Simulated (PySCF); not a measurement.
**Al2As2H9N**

Al2As2H9N is a small molecule, neutral, singlet. The structure, one conformer, was relaxed in the gas phase by PBE0-D3(BJ)/def2-SVP. No frequency run checks that it is a minimum.

SMILES: [NH2][AlH-]1[AsH2+][AlH2-][AsH2+]1

```csv
atom,x (Å),y (Å),z (Å)
As1,-0.138,0.286,1.769
Al2,0.423,2.325,0.378
As3,-0.102,0.768,-1.563
Al4,-0.735,-1.284,-0.197
N5,0.384,-2.639,-0.525
H6,0.986,-0.148,2.675
H7,-1.210,0.506,2.806
H8,1.992,2.596,0.408
H9,-0.706,3.438,0.511
H10,1.026,0.557,-2.539
H11,-1.168,1.228,-2.523
H12,-2.309,-1.498,-0.149
H13,0.194,-3.594,-0.240
H14,1.356,-2.556,-0.796
```

Shieldings: GIAO PBE0/pcSseg-1. Shifts are against computed references at the same level: H TMS (σ 31.27 ppm). Core levels by delta-SCF with SCAN, pcX-2 on the ionised atom and pcseg-1 elsewhere, spin-free X2C (2p3/2 is the spin-free 2p value less a third of a first-order spin-orbit splitting); from the vacuum level, for chosen atoms.

Task: Give the NMR and core-level values of the distinct atoms.

Result: 
```json
{"atoms": "As1", "bonded to": "2 Al + 2 H", "σ (ppm)": "1791.8", "δ (ppm)": "-", "core level (eV)": "-"}
{"atoms": "Al2", "bonded to": "2 As + 2 H", "σ (ppm)": "439.9", "δ (ppm)": "-", "core level (eV)": "2p3/2 79.56"}
{"atoms": "As3", "bonded to": "2 Al + 2 H", "σ (ppm)": "1786.4", "δ (ppm)": "-", "core level (eV)": "-"}
{"atoms": "Al4", "bonded to": "2 As + 1 N + 1 H", "σ (ppm)": "431.6", "δ (ppm)": "-", "core level (eV)": "2p3/2 79.66"}
{"atoms": "N5", "bonded to": "1 Al + 2 H", "σ (ppm)": "250.3", "δ (ppm)": "-", "core level (eV)": "1s 403.69"}
{"atoms": "H6", "bonded to": "1 As", "σ (ppm)": "28.15", "δ (ppm)": "3.11", "core level (eV)": "-"}
{"atoms": "H7", "bonded to": "1 As", "σ (ppm)": "28.05", "δ (ppm)": "3.22", "core level (eV)": "-"}
{"atoms": "H8", "bonded to": "1 Al", "σ (ppm)": "26.71", "δ (ppm)": "4.56", "core level (eV)": "-"}
{"atoms": "H9", "bonded to": "1 Al", "σ (ppm)": "26.75", "δ (ppm)": "4.52", "core level (eV)": "-"}
{"atoms": "H10", "bonded to": "1 As", "σ (ppm)": "28.03", "δ (ppm)": "3.24", "core level (eV)": "-"}
{"atoms": "H11", "bonded to": "1 As", "σ (ppm)": "27.93", "δ (ppm)": "3.34", "core level (eV)": "-"}
{"atoms": "H12", "bonded to": "1 Al", "σ (ppm)": "26.35", "δ (ppm)": "4.92", "core level (eV)": "-"}
{"atoms": "H13", "bonded to": "1 N", "σ (ppm)": "31.09", "δ (ppm)": "0.18", "core level (eV)": "-"}
{"atoms": "H14", "bonded to": "1 N", "σ (ppm)": "31.11", "δ (ppm)": "0.15", "core level (eV)": "-"}
```

Values are those of this one static structure; atoms that internal rotation interchanges would show their mean in an NMR spectrum.

Task: By CAM-B3LYP/def2-SVPD (TDDFT singlets, Tamm-Dancoff triplets, ionisation by delta-SCF), where does absorption start, and what does vertical ionisation take?

Result: The lowest singlet lies at 4.69 eV (f 0.003), the strongest of the first 6 at 6.14 eV (f 0.039), the lowest triplet at 4.44 eV; vertical ionisation takes 8.72 eV.

Shieldings and excitations lack spin-orbit coupling, which matters at and next to atoms heavier than Zn.

Cost: 3 timed runs behind this (inputs of 14 atoms) needed 31 s to 4.9 min of wall time each, on one thread of Arm Neoverse V1. For example: PBE0/pcSseg-1 NMR shielding, 31 s; TDDFT CAM-B3LYP/def2-SVPD, 4.9 min. Each time covers all that its run computed. The hosts were shared, so the times are rough.
